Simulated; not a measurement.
**Errors in the atomisation enthalpy at 298 K**

10 molecules with oxygen; the atomisation enthalpy at 298 K in kJ/mol, computed less measured. Shapes, held fixed at every level: PBE0-D4/def2-TZVP. Flexible molecules stand in one conformer, not always the lowest. Thermal terms are harmonic and unscaled (PBE0-D4/def2-TZVP); the spin-orbit lowering of the free atoms is taken from their spectra. Programs: an electronic-structure code. Measured values: Active Thermochemical Tables, CRC Handbook of Chemistry and Physics.

Levels: A = HF/def2-TZVPP; B = CCSD(T)/def2-SVP; C = CCSD(T)/CBS estimate.

```csv
molecule,from tabulated heats,A,B,C
CO2 (carbon dioxide),1609,-599,-80,-8
N2O (nitrous oxide),1112,-768,-125,-10
C2H2O (ethynol),2026,-689,-118,-8
HNO3 (peroxynitrous acid),1451,-1048,-188,-5
C2H6OS (SMILES CS(C)=O),3419,-1073,-304,-3
C3H6O (acetone),3924,-1080,-168,-8
C4H6O3 (propylene carbonate),5506,-1736,-293,-43
C4H8O (ethyl vinyl ether),5002,-1383,-221,-10
C5H8O (cyclopentanone),5770,-1577,-231,-14
C5H8O2 (delta-valerolactone),6206,-1795,-268,-14
```

(1) Which level does best on this set, which worst, and which err to one side?

## Answers

(1) 
```
               level                   kind  mean error  mean absolute error  worst case
       HF/def2-TZVPP           Hartree–Fock     -1174.8               1174.8      C5H8O2
    CCSD(T)/def2-SVP  coupled cluster or CI      -199.6                199.6      C2H6OS
CCSD(T)/CBS estimate  coupled cluster or CI       -12.3                 12.3      C4H6O3
```

On this set CCSD(T)/CBS estimate has the smallest mean absolute error and HF/def2-TZVPP the largest. HF/def2-TZVPP is too low in 10 of 10; CCSD(T)/def2-SVP is too low in 10 of 10; CCSD(T)/CBS estimate is too low in 10 of 10. The tabulated value of C4H6O3 is in doubt (older tables, estimates, or at odds with other calculations) and kept here. Over the 9 molecules whose values aren't doubted the mean absolute errors are A 1112.4; B 189.2; C 8.9. For HF/def2-TZVPP the error grows with the size of the molecule. Hartree–Fock lacks correlation and underbinds. Correlated wave functions converge slowly with the basis. T1 is large for HNO3 (0.025), so single-reference values are less sure there. The CBS estimate extrapolates MP2 from def2-TZVPP and def2-QZVPP and adds CCSD(T) − MP2 in the triple-zeta set, cores frozen. The set is small.

Wall-clock times with 3 to 15 atoms in the input, where recorded: CCSD(T)/def2-SVP single point (10 runs), 0.3 to 13 s each on 2 to 4 threads, plus one NVIDIA H100 GPU for 2 of the runs; CCSD(T)/def2-TZVPP single point (10 runs), 1.4 s to 18 min each on 2 to 4 threads, plus one NVIDIA H100 GPU for 2 of the runs; PBE0-D4/def2-TZVP vibrational analysis (10 runs), 8 s to 4.4 min each on 2 to 4 threads, plus one NVIDIA H100 GPU for 2 of the runs. They ran on 2 to 4 threads of various AMD EPYC, Arm Neoverse and Intel Xeon processors (where recorded), plus one NVIDIA H100 GPU for 6 of the runs. Each time covers all that its run computed. Some hosts and some GPUs were shared, so the times are rough. The program was a development build.
